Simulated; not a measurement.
Values are calculated unless marked as measured or tabulated.
Species: Ce10+. Configuration: [Kr] 4d10 5s1 5p1 (not the ground configuration). Level of theory: scalar-relativistic Kohn-Sham, LDA (Slater exchange, Perdew-Wang correlation), spin-polarised, spherical densities, finite nucleus; open shells are filled with parallel spins first (spin-orbit coupling, left out, can overturn this in heavy ions); Fermi nuclear charge, rms radius 4.8771 fm (a radial shooting solver on a logarithmic mesh with Libxc functionals).

Normalised radial functions P(r) = r R(r), r in bohr:

```
   r/bohr * 4p down, o 5p up (the largest magnitude, 1.4, reaches the edge; | marks zero, & curves that meet)
 0.001703                             &
 0.002236                             &
 0.002935                             &
 0.003852                             &
 0.005056                             o*
 0.006637                             o*
 0.008642                             |&
  0.01134                             |o*
  0.01489                             | o*
  0.01954                             | o  *
  0.02565                             |  o   *
  0.03367                             |   o    *
   0.0442                             |    o    *
  0.05801                             |    o     *
  0.07614                             |   o   *
  0.09995                             |o*
   0.1312                       *  o  |
   0.1722               *      o      |
    0.226              *       o      |
   0.2967                       *   o |
   0.3894                             |      o   *
   0.5111                             |          o            *
   0.6656                             |      o                   *
   0.8736                        o    |                  *
    1.147            o                |        *
    1.505          o                  | *
    1.976                 o           *
    2.593                         o   *
    3.404                            o*
    4.468                             &
```

4p down: eigenvalue -360.15 eV, 2 radial nodes at r = 0.108, 0.330 bohr, <r> = 0.666 bohr, 90 % of the charge inside 0.966 bohr. 5p up: eigenvalue -148.20 eV, 3 radial nodes at r = 0.107, 0.316, 0.785 bohr, <r> = 1.44 bohr, 90 % of the charge inside 2.02 bohr.

Timing: the run behind this needed 0.56 s of wall time on one thread (processor not recorded).
